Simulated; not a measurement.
The radon ion Rn+, 85 electrons, occupied as [Xe] 4f13 5d10 6s2 6p6 (not the ground configuration). All-electron calculation, Dirac Kohn-Sham, PBE, spin-unpolarised, spherical densities, finite nucleus; open shells are shared between the two j in proportion to 2j + 1; Fermi nuclear charge, rms radius 5.6915 fm. Program: a radial shooting solver on a logarithmic mesh with Libxc functionals.

Radial electron density D(r) = 4 pi r^2 rho(r):

r (bohr),D(r) (e/bohr)
0.00124,21.67
0.001667,31.96
0.00226,46.38
0.003062,64.87
0.004117,85.82
0.00558,107.4
0.007502,123.4
0.01017,129.0
0.01367,123.0
0.01853,114.2
0.02491,119.9
0.03376,145.3
0.04575,163.7
0.06151,148.2
0.08336,130.8
0.1121,150.2
0.1519,144.7
0.2042,97.56
0.2768,99.61
0.3721,99.43
0.5043,53.27
0.6835,33.27
0.9189,25.51
1.245,12.99
1.674,7.301
2.269,4.218
3.051,1.521
4.135,0.2648
5.559,0.02078
7.534,0.0004672

D(r) has 4 maxima, at r = 0.00993, 0.0465, 0.128, 0.325 bohr, and minima at 0.0199, 0.0820, 0.232 bohr, inside which lie 2.05, 10.98, 30.08 electrons.

Run time: the run behind this took 0.16 s of wall time on one thread (processor not recorded).
